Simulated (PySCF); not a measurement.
# Highest orbital energy against ionisation energy along the noble gases

Calculated with PySCF 2.14, no spin-orbit coupling. Each cell gives −ε(HOMO) / ΔSCF in eV; NIST values include spin-orbit coupling, (s) semi-empirical, (t) theoretical.

| species | UHF | LDA | PBE | PBE0 | r2SCAN | NIST (lowest levels) |
| --- | --- | --- | --- | --- | --- | --- |
| Ne²⁺ (x2c-TZVPPall, spin-free X2C) | 64.130 / 61.847 | 52.116 / 63.622 | 52.529 / 63.874 | 55.738 / 63.733 | 53.386 / 63.616 | 63.423 |
| Ar²⁺ (x2c-TZVPPall, spin-free X2C) | 40.408 / 39.362 | 34.093 / 40.832 | 34.160 / 40.724 | 36.007 / 40.714 | 34.568 / 40.670 | 40.735 ± 0.012 (s) |
| Kr²⁺ (x2c-TZVPPall, spin-free X2C) | 35.158 / 34.347 | 29.991 / 35.841 | 29.876 / 35.536 | 31.483 / 35.556 | 30.323 / 35.645 | 35.838 ± 0.02 |
| Xe²⁺ (x2c-TZVPPall, spin-free X2C) | 29.985 / 29.301 | 25.886 / 30.791 | 25.700 / 30.444 | 27.044 / 30.457 | 26.002 / 30.434 | 31.05 ± 0.04 (s) |
| Rn²⁺ (x2c-TZVPPall, spin-free X2C) | 28.174 / 27.557 | 24.425 / 29.076 | 24.191 / 28.692 | 25.461 / 28.704 | 24.460 / 28.623 | 29.4 ± 1 (s) |

How far is −ε(HOMO) from ΔSCF on average for each method, and why?

UHF 1.09 eV; LDA -6.73 eV; PBE -6.56 eV; PBE0 -4.69 eV; r2SCAN -6.05 eV. Hartree-Fock orbital energies lack relaxation and so exceed the ΔSCF value; semilocal functionals have convex E(N) from self-interaction, so their HOMO lies far too high; exact exchange moves hybrids part of the way back.
